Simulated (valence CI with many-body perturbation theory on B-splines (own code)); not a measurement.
## Ac⁵⁷⁺: calculated level list

Level of theory: valence CI with perturbative core correlation (CI+MBPT): four valence electrons over a frozen Dirac-Fock core [Ar] 3d10, a basis of 11 s, 11 p, 9 d, 7 f, 5 g, 2 h, 1 i functions for each j, with the one-electron correlation potential Σ1, the two-electron term Σ2, the three-electron term Σ3, Breit, model QED; selected CI, second order for the rest (own B-spline code, finite nucleus).

No measured spectrum was set against this ion. As an estimate, large intervals hold to a few tenths of a per cent, small ones and those within an open d or f shell to about a per cent.

Levels 1 to 45 of 72, with energies above the lowest level, (4s^2 4p1/2^2) J=0. "Leading %" is the weight of the configuration and term that name the level; weights of strongly mixed levels are sums over their largest components and can fall short. In the jj column 3d3/2^4 stands for four electrons in 3d with j = 3/2. Lifetimes count E1, E2, E3, M1 and M2 decay at the calculated energies, and are blank where another channel may lead or the interval is too uncertain; long ones can be off by a factor of two.

```csv
No.,Configuration,Term,J,E (× 10³ cm⁻¹),Leading %,Leading jj,Lifetime
1,4s2 4p2,3P,0,0.00,68,4s^2 4p1/2^2 (100 %),
2,4s2 4p2,3P,1,2050.3,100,4s^2 4p1/2 4p3/2 (100 %),9.91 ns
3,4s2 4p2,1D,2,2094.8,65,4s^2 4p1/2 4p3/2 (100 %),131 ns
4,4s 4p3,3P°,2,3160.6,48,4s 4p1/2^2 4p3/2 (98 %),21.8 ps
5,4s 4p3,3D°,1,3313.1,32,4s 4p1/2^2 4p3/2 (94 %),590 fs
6,4s2 4p 4d,3F°,2,3719.2,75,4s^2 4p1/2 4d3/2 (99 %),28.7 ps
7,4s2 4p 4d,3D°,1,3919.5,49,4s^2 4p1/2 4d3/2 (94 %),158 fs
8,4s2 4p2,3P,2,4179.7,65,4s^2 4p3/2^2 (99 %),2.86 ns
9,4s2 4p 4d,3P°,2,4254.1,46,4s^2 4p1/2 4d5/2 (98 %),1.31 ps
10,4s2 4p 4d,3F°,3,4264.1,50,4s^2 4p1/2 4d5/2 (98 %),1.78 ps
11,4s2 4p2,1S,0,4276.1,68,4s^2 4p3/2^2 (99 %),2.68 ns
12,4s 4p2 4d,3D,1,4842.3,45,4s 4p1/2^2 4d3/2 (99 %),9.48 ps
13,4s 4p2 4d,3D,2,4883.4,30,4s 4p1/2^2 4d3/2 (98 %),9.47 ps
14,4s 4p3,3D°,2,5167.2,49,4s 4p1/2 4p3/2^2 (98 %),1.29 ps
15,4s 4p3,3D°,3,5262.1,97,4s 4p1/2 4p3/2^2 (97 %),1.63 ps
16,4s 4p3,3P°,0,5322.1,95,4s 4p1/2 4p3/2^2 (95 %),814 fs
17,4s 4p2 4d,3D,3,5349.4,36,4s 4p1/2^2 4d5/2 (98 %),1.65 ps
18,4s 4p3,3P°,1,5403.2,43,4s 4p1/2 4p3/2^2 (95 %),468 fs
19,4s 4p3,1D°,2,5418.2,70,4s 4p1/2 4p3/2^2 (92 %),335 fs
20,4s 4p3,3S°,1,5433.5,35,4s 4p1/2 4p3/2^2 (98 %),260 fs
21,4s 4p2 4d,3F,2,5433.9,27,4s 4p1/2^2 4d5/2 (97 %),1.55 ps
22,4s2 4p 4d,3D°,2,5939.5,49,4s^2 4p3/2 4d3/2 (91 %),180 fs
23,4s2 4p 4d,3F°,3,5957.5,47,4s^2 4p3/2 4d3/2 (96 %),256 fs
24,4s2 4p 4d,3P°,1,5959.7,55,4s^2 4p3/2 4d3/2 (95 %),211 fs
25,4s2 4p 4d,3P°,0,5959.9,95,4s^2 4p3/2 4d3/2 (95 %),222 fs
26,4s2 4p 4f,3G,3,6055.8,72,4s^2 4p1/2 4f5/2 (98 %),2.17 ps
27,4s2 4p 4f,3F,2,6120.3,46,4s^2 4p1/2 4f5/2 (98 %),2.15 ps
28,4s2 4p 4f,3D,3,6226.5,51,4s^2 4p1/2 4f7/2 (97 %),2.53 ps
29,4s2 4p 4f,3G,4,6229.0,42,4s^2 4p1/2 4f7/2 (98 %),3.37 ps
30,4s2 4p 4d,3F°,4,6265.0,99,4s^2 4p3/2 4d5/2 (99 %),6.13 ns
31,4s2 4p 4d,3P°,2,6320.0,44,4s^2 4p3/2 4d5/2 (97 %),2.33 ps
32,4s2 4p 4d,3D°,3,6448.3,62,4s^2 4p3/2 4d5/2 (96 %),674 fs
33,4s2 4p 4d,1P°,1,6482.9,63,4s^2 4p3/2 4d5/2 (97 %),1.06 ps
34,4p4,3P,2,6520.6,59,4p1/2^2 4p3/2^2 (87 %),396 fs
35,4p4,1S,0,6605.6,56,4p1/2^2 4p3/2^2 (87 %),413 fs
36,4s 4p2 4d,5D,0,6797.2,82,4s 4p1/2 4p3/2 4d3/2 (95 %),4.57 ps
37,4s 4p2 4d,5D,1,6799.0,51,4s 4p1/2 4p3/2 4d3/2 (99 %),8.45 ps
38,4s 4p2 4d,5F,2,6804.6,44,4s 4p1/2 4p3/2 4d3/2 (95 %),1.86 ps
39,4s 4p2 4d,5F,3,6834.5,43,4s 4p1/2 4p3/2 4d3/2 (97 %),6.78 ps
40,4s 4p2 4d,3G,4,6922.5,31,4s 4p1/2 4p3/2 4d3/2 (95 %),16.0 ps
41,4s 4p2 4d,3F,2,6996.8,64,4s 4p1/2 4p3/2 4d3/2 (93 %),428 fs
42,4s 4p2 4d,3D,3,7031.5,31,4s 4p1/2 4p3/2 4d3/2 (94 %),237 fs
43,4s 4p2 4d,3P,1,7038.2,23,4s 4p1/2 4p3/2 4d3/2 (98 %),240 fs
44,4s 4p2 4d,3D,2,7046.6,29,4s 4p1/2 4p3/2 4d3/2 (94 %),199 fs
45,4s 4p2 4d,3D,1,7062.8,39,4s 4p1/2 4p3/2 4d3/2 (97 %),267 fs
```

The ionisation energy to 4s2 4p 2P°_1/2 of the next ion comes out as 3813.2 eV (NIST: 3811 ± 6 eV (theoretical)). All 72 levels together are meant to be complete up to 7759.4 × 10³ cm⁻¹.

The run behind this needed 3.9 min on one thread of Arm Neoverse V1. The host was shared with other jobs, which can slow a run.
